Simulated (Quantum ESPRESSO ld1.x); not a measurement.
Species: Th IV. Configuration: [Rn] 5f1. Method: scalar-relativistic Kohn-Sham, revPBE, spin-unpolarised, spherical densities, point nucleus; computed with ld1.x of Quantum ESPRESSO 7.5.

Unscreened Slater integrals over Kohn-Sham orbitals (eV). Empty in this configuration: 6d.

\begin{tabular}{lr}
integral & value \\ \hline
F0(5f,5f) & 15.732 \\
F2(5f,5f) & 7.7089 \\
F4(5f,5f) & 4.9638 \\
F6(5f,5f) & 3.6156 \\
F0(5f,6p) & 14.015 \\
F2(5f,6p) & 6.7093 \\
G2(5f,6p) & 5.1206 \\
G4(5f,6p) & 3.6817 \\
F0(5f,6s) & 15.700 \\
G3(5f,6s) & 5.4665 \\
F0(5f,5d) & 19.163 \\
F2(5f,5d) & 8.5020 \\
F4(5f,5d) & 5.3000 \\
G1(5f,5d) & 9.6158 \\
G3(5f,5d) & 5.8882 \\
G5(5f,5d) & 4.1797 \\
F0(5f,6d) & 10.870 \\
F2(5f,6d) & 4.2321 \\
F4(5f,6d) & 2.4345 \\
G1(5f,6d) & 3.0402 \\
G3(5f,6d) & 2.2105 \\
G5(5f,6d) & 1.6487 \\
F0(6p,6p) & 13.101 \\
F2(6p,6p) & 7.2109 \\
F0(6p,6s) & 14.218 \\
G1(6p,6s) & 8.9626 \\
F0(6p,5d) & 15.918 \\
F2(6p,5d) & 5.3728 \\
G1(6p,5d) & 1.6565 \\
G3(6p,5d) & 1.5644 \\
F0(6p,6d) & 10.536 \\
F2(6p,6d) & 5.1244 \\
G1(6p,6d) & 5.5401 \\
G3(6p,6d) & 3.5140 \\
F0(6s,6s) & 15.847 \\
F0(6s,5d) & 18.624 \\
G2(6s,5d) & 3.3280 \\
F0(6s,6d) & 10.990 \\
G2(6s,6d) & 2.7736 \\
F0(5d,5d) & 26.251 \\
F2(5d,5d) & 13.926 \\
F4(5d,5d) & 9.4679 \\
F0(5d,6d) & 11.685 \\
F2(5d,6d) & 2.6906 \\
F4(5d,6d) & 1.1691 \\
G0(5d,6d) & 0.50365 \\
G2(5d,6d) & 0.65928 \\
G4(5d,6d) & 0.56354 \\
F0(6d,6d) & 9.1984 \\
F2(6d,6d) & 4.9785 \\
F4(6d,6d) & 3.3595 \\
\end{tabular}

Derived for the open shells (J is the average intra-shell exchange parameter used in DFT+U). 5f: F4/F2 = 0.644, F6/F2 = 0.469, J = (286 F2 + 195 F4 + 250 F6)/6435 = 0.6335 eV.

The run behind this took 1.9 s on one thread (processor not recorded).
